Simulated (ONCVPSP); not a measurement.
## Transferability test, ONCV potential for protactinium

- Element: protactinium
- Generator: ONCVPSP 4.0.1
- Type: optimised norm-conserving Vanderbilt (ONCV)
- Functional: PBE
- Relativity: scalar-relativistic
- Frozen core: [Xe] 4f14 5d10
- Valence charge: 13
- Reference configuration: 5f2 6s2 6p6 6d1 7s1 (charge +1)
- Partial waves: 6s+7s: rc 2.55 bohr, ncon 4, nbas 8, qcut 5.7 1/bohr, 2 projectors; 6p: rc 2.60 bohr, ncon 4, nbas 9, qcut 5.8 1/bohr, 3 projectors, debl 3.4 Ha; 6d: rc 4.00 bohr, ncon 4, nbas 9, qcut 4.1 1/bohr, 1 projector; 5f: rc 1.45 bohr, ncon 4, nbas 7, qcut 6.9 1/bohr, 2 projectors, debl 1 Ha
- Local potential: polynomial inside 1.40 bohr (lpopt 5, dvloc0 1 Ha)
- Core correction: none

Energies are relative to the spin-unpolarised reference configuration 5f2 6s2 6p6 6d1 7s1; without spin polarisation the order of configurations can differ from experiment.

| valence configuration | charge | ΔE all-electron (eV) | error AE − PS (meV) |
| --- | --- | --- | --- |
| 5f2 6s2 6p6 6d1 7s2 | 0 | -6.589 | +3.6 |
| 5f2 6s2 6p6 6d0 7s0 | +3 | 29.712 | -7.1 |

Question: What are ΔE and the potential's error for 5f2 6s2 6p6 6d0 7s2?

Answer: ΔE = -1.206 eV all-electron; the error (AE − PS) is -6.3 meV.

Question: What are ΔE and the potential's error for 5f2 6s2 6p6 6d1 7s0?

Answer: ΔE = 11.825 eV all-electron; the error (AE − PS) is -5.0 meV.

Levels in the configuration 5f2 6s2 6p6 6d1 7s2:

| level | all-electron (eV) | pseudo (eV) |
| --- | --- | --- |
| 5f | -2.349 | -2.341 |
| 6s | -45.674 | -45.671 |
| 6p | -22.399 | -22.402 |
| 6d | -2.366 | -2.369 |
| 7s | -4.162 | -4.162 |

Note: ghosts flagged at negative energy: s at -72.3 eV; GHOST(+) flagged for p at 175.4 eV. A true bound ghost makes a file unfit for plane-wave use.

The ONCVPSP run behind this took 7.9 s of wall time on one thread (processor not recorded). The command was `oncvpsp.x < Pa.dat > Pa.out`.
